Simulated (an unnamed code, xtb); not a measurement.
**Two isomers of C3HF2NO**

We compare a, `Fc1ncoc1F`, a singlet, with b, `Fc1cnc(F)o1`, a singlet. Both are isolated molecules in the gas phase, relaxed with PBE-D3(BJ)/def2-SVP.

Energies in hartree; the thermal terms are from PBE-D3(BJ)/def2-SVP harmonic frequencies (ideal gas, rigid rotor, one conformer each, 298.15 K, 1 atm) and include the zero-point energy:

```
                              a           b
E, CCSD(T)/def2-SVP  −443.099968  −443.107980
    E, MP2/def2-SVP  −443.046874  −443.055113
  E, MP2/def2-TZVPP  −443.875038  −443.882119
  zero-point energy     0.041872     0.041968
       H(298 K) − E     0.047909     0.047945
       G(298 K) − E     0.012769     0.012939
```

Correct the CCSD(T) difference for the basis set by the MP2 change, then work out ΔE, ΔE₀, ΔH and ΔG for a → b in kcal/mol (1 Eh = 627.51 kcal/mol) and the equilibrium ratio [b]/[a].

1. Differences b − a: CCSD(T) −0.008012, MP2 in the small set −0.008239, MP2 in the large set −0.007081 Eh.
2. ΔE = −0.008012 + (−0.007081 − (−0.008239)) = −0.006854 Eh = −4.30 kcal/mol.
3. ΔE₀ = ΔE + ΔZPE = −0.006854 + (+0.000096) Eh = −4.24 kcal/mol.
4. ΔH = ΔE + (+0.000036) Eh = −4.28 kcal/mol.
5. ΔG = ΔE + (+0.000170) Eh = −4.19 kcal/mol, so ΔS = (ΔH − ΔG)/T = −1.2 J/(mol K).
6. kT = 0.9442 mEh, so K = [b]/[a] = exp(−ΔG/kT) = exp(+7.08) ≈ 1.2 × 10^3.

Structure b is favoured at this temperature. An error of 1 kcal/mol in ΔG would change K by a factor of 5.4. Mirror images and further conformers aren't counted.

As drawn, both hold the same kinds of bond in the same numbers.

Other levels gave ΔE = −4.4 (GFN2-xTB); −4.8 (HF/STO-3G, GFN2-xTB geometries); −4.5 (r2SCAN-D4/def2-SVP, GFN2-xTB geometries); −3.9 (PBE-D3(BJ)/def2-SVP); −6.4 (HF/def2-SVP); −5.2 (MP2/def2-SVP); −5.0 (CCSD(T)/def2-SVP) kcal/mol. The correlated steps freeze 7 core orbitals. Programs: unnamed code, xtb 6.7.1.

Wall time of the runs with 8 atoms in the input: unnamed code (12 runs), 0.24 to 49 s each. They ran on 2 threads of Intel Xeon at 2.7 GHz. Each time covers all that its run computed. The hosts were shared with other jobs. The unnamed code was a development build.
